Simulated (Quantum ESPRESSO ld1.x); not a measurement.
All-electron atom: the fermium ion Fm41+ in [Kr] 4d10 4f13. All-electron calculation, Dirac Kohn-Sham, PBEsol, spin-unpolarised, spherical densities, point nucleus; open shells are shared between the two j in proportion to 2j + 1. Program: ld1.x of Quantum ESPRESSO 7.5.

X-ray form factor f0, the Fourier transform of the density (f0(0) = 59):

sin(theta)/lambda (1/angstrom)  f0 (electrons)
0.05                                    58.937
0.1                                     58.748
0.15                                    58.434
0.2                                     57.999
0.25                                    57.447
0.3                                     56.783
0.4                                     55.141
0.5                                     53.131
0.6                                     50.819
0.8                                     45.585
1                                       40.021
1.25                                    33.367
1.5                                     27.656
2                                       19.853

Time and hardware: the calculation behind this needed 0.7 s of wall time on one thread (processor not recorded).
